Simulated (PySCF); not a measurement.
Compounds:
1. SMILES C=C(F)[Si]1(CF)[SiH2]O[SiH2]1, C$_{3}$H$_{8}$F$_{2}$OSi$_{3}$
2. `CC(=O)c1ccpcc1C`, C$_{8}$H$_{9}$OP
3. SMILES C=CC(=C)C(=O)O, C$_{5}$H$_{6}$O$_{2}$
4. `InChI=1S/CH10FN3Si3/c2-1-8-4-6-3-7-5-8/h3-5,8H,1,6-7H2`
5. `FC(C(C)(C)C(=O)F)=O`, C$_{5}$H$_{6}$F$_{2}$O$_{2}$
6. SMILES O=[PH]1Cc2ccccc2C1, C$_{8}$H$_{9}$OP

PySCF calculation with shieldings: GIAO PBE0/pcSseg-1 and structure optimised with GFN2-xTB; single conformer, rapidly exchanging positions averaged, in vacuum, no relativistic terms.

Referencing at the same level of theory: $^{1}$H and $^{13}$C vs TMS. Acid and N–H amide carbonyl carbons lie up to 10 ppm further downfield in solution (hydrogen bonding). Shifts are as computed. Against solution values, carbons near 30 ppm lie about +3 ppm off and those near 130 ppm about +5 ppm. Of 1211 compounds with measured shifts, 218 miss one by over three times the rms of a fit or turn the order of signals round; such compounds aren't used in these exercises. OH and NH positions are gas-phase values without hydrogen bonding to other molecules.

(1) Which show a $^{13}$C signal between 60 and 100 ppm?

(2) Which show a $^{13}$C signal above 185 ppm?

(3) Which give exactly 4 $^{13}$C signals?

Results:

(1) 1 (81.0: sp3 CH2 bonded to F and Si); 4 (81.2: sp3 CH2 bonded to F and Si).

(2) 2 (208.3: ketone carbonyl carbon).

(3) 6 (δ 138.8, 133.6, 133.5, 37.1).

Timing: 6 timed runs behind this (PBE0/pcSseg-1 NMR shielding; inputs of 13 to 19 atoms) took 14 to 77 s of wall time each (median 40 s), on one thread of various Arm Neoverse and Intel Xeon processors (where recorded). Some hosts were shared with other jobs, which can slow a run.
